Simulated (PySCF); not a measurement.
An unknown gives this computed stick spectrum. Level of theory: TDDFT CAM-B3LYP/def2-SVPD, vertical, gas phase, core orbitals frozen in the response (PySCF 2.14.0, density-fitted response routines). Geometries: PBE0-D3(BJ)/def2-SVP, one conformer each.

```json
{"state": "S1", "λ (nm)": "213.8", "f": "0.0064"}
{"state": "S2", "λ (nm)": "180.3", "f": "0.290"}
{"state": "S3", "λ (nm)": "175.3", "f": "0.0002"}
{"state": "S4", "λ (nm)": "174.7", "f": "0.034"}
{"state": "S5", "λ (nm)": "173.9", "f": "0.0083"}
{"state": "S6", "λ (nm)": "170.2", "f": "0.028"}
{"state": "S7", "λ (nm)": "161.9", "f": "0.157"}
{"state": "S8", "λ (nm)": "158.8", "f": "0.012"}
{"state": "S9", "λ (nm)": "156.5", "f": "0.0027"}
{"state": "S10", "λ (nm)": "151.4", "f": "0.021"}
```

Orbital energies (eV): HOMO-3 -10.62, HOMO-2 -9.99, HOMO-1 -9.39, HOMO -7.89, LUMO 0.64, LUMO+1 1.66, LUMO+2 1.83.

Question: Which structure fits? All have the formula C3H10BN.
A. `C[NH2+][BH2-]C=C`
B. `BNC(C)C`
C. `CCCBN`
D. `[BH3-][NH2+]CC=C`

Answer: A. Its S1, at 5.80 eV, is the lowest among the candidates; the nearest of the others has S1 at 6.98 eV. S1 is HOMO→LUMO (88%), HOMO→LUMO+1 (9%). Löwdin shares by element: HOMO carbon 62% or more, boron 13%, hydrogen 7% or more (atoms not listed hold the other 18%); LUMO hydrogen 27% or more, carbon 19% or more, boron 15% (atoms not listed hold the other 39%). At the same level the other candidates give, for their lowest levels:
- `BNC(C)C`: 171 nm (f 0.000); 168 nm (f 0.032); 163 nm (f 0.299); 150 nm (f 0.012); 144 nm (f 0.002); T1 5.70 eV; HOMO -9.27, LUMO 1.15 eV
- `CCCBN`: 168 nm (f 0.002); 164 nm (f 0.041); 156 nm (f 0.008); 147 nm (f 0.192); 143 nm (f 0.000); T1 6.58 eV; HOMO -9.70, LUMO 1.07 eV
- `[BH3-][NH2+]CC=C`: 178 nm (f 0.039); 178 nm (f 0.022); 169 nm (f 0.010); 166 nm (f 0.239); 163 nm (f 0.001); T1 4.43 eV; HOMO -9.15, LUMO 0.65 eV

Conformer computed: `[CH2:1]=[CH:2][BH2-:3][NH2+:4][CH3:5]`: C1–C2–B3–N4 0°, C2–B3–N4–C5 179°.
Triplets come from the Tamm–Dancoff approximation.


Run times: 4 timed runs behind this (TDDFT CAM-B3LYP/def2-SVPD; inputs of 15 atoms) needed 33 s to 3.9 min of wall time each, on one thread of Arm Neoverse N1 or Arm Neoverse V2. The hosts were shared with other jobs, which can slow a run.
